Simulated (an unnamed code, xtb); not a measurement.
# C4H3Li: which of two structures lies lower

We compare a, a singlet given by its coordinates, with b, a singlet given by its coordinates. Both are isolated molecules in the gas phase, relaxed with B3LYP-D3(BJ)/6-311G**.

a (Å):

```xyz
8

C    -1.1753    2.3613   -1.3665
C    -2.0159    1.5930   -0.9446
C    -2.9061    0.6955   -0.2572
C    -2.6470    0.4309    1.0498
Li   -1.0725    1.5910    1.0590
H    -0.4902    3.0289   -1.8296
H    -3.7284    0.2979   -0.8586
H    -3.3678   -0.2576    1.4970
```

Close contacts (Å): C1–C2 1.21, C1–Li5 2.55, C2–C3 1.44, C2–Li5 2.21, C3–C4 1.36, C4–Li5 1.96, C1–H6 1.06, C3–H7 1.09, C4–H8 1.09.

b (Å):

```xyz
8

C     0.2985   -0.3495    0.4319
C    -0.2633    0.5564   -0.3697
C     0.3019   -1.6091    0.8484
C    -0.3562    1.7418   -0.8436
Li    1.1267    1.6581    0.5128
H    -0.3974   -2.3514    0.4657
H    -1.0245    2.1588   -1.5803
H     1.0060   -1.9628    1.5956
```

Close contacts (Å): C1–C2 1.33, C1–C3 1.33, C1–Li5 2.17, C2–C4 1.28, C2–Li5 1.98, C4–Li5 2.01, C3–H6 1.09, C3–H8 1.09, C4–H7 1.08.

Question: Estimate which is lower in electronic energy at CCSD(T)/def2-TZVP, and by roughly how much.

Answer: The CCSD(T)/def2-TZVP calculation puts structure b lower, by 0.095 eV.

Level by level:

```csv
level,geometry,E(b) − E(a) (eV),departure from the last row (eV),"job, with rough time for the two"
B3LYP-D3(BJ)/6-311G**,B3LYP-D3(BJ)/6-311G**,−0.270,−0.175,"optimisation, 1.9 min"
HF/def2-TZVP,B3LYP-D3(BJ)/6-311G**,+0.182,+0.277,part of the CCSD(T) run
MP2/def2-TZVP,B3LYP-D3(BJ)/6-311G**,−0.069,+0.026,part of the CCSD(T) run
CCSD(T)/def2-TZVP,B3LYP-D3(BJ)/6-311G**,−0.095,,"single point, 2.1 min"
```

HF/def2-TZVP puts the two in the other order. The largest departure from CCSD(T)/def2-TZVP is that of HF/def2-TZVP, 0.277 eV. Levels run at GFN2-xTB geometries aren't shown.

With harmonic frequencies from B3LYP-D3(BJ)/6-311G** (ideal gas, rigid rotor, one conformer each, 298.15 K, 1 atm): on the last row, ΔE + ΔZPE = −0.085, ΔH = −0.088, ΔG = −0.084 eV.

The correlated steps freeze 4 core orbitals; the last core shell of Li is correlated, in a basis made for valence electrons. Run with the unnamed code; the last row on 2 threads of Intel(R) Xeon(R) Processor @ 2.50GHz (Skylake/Cascade Lake) on a shared host.
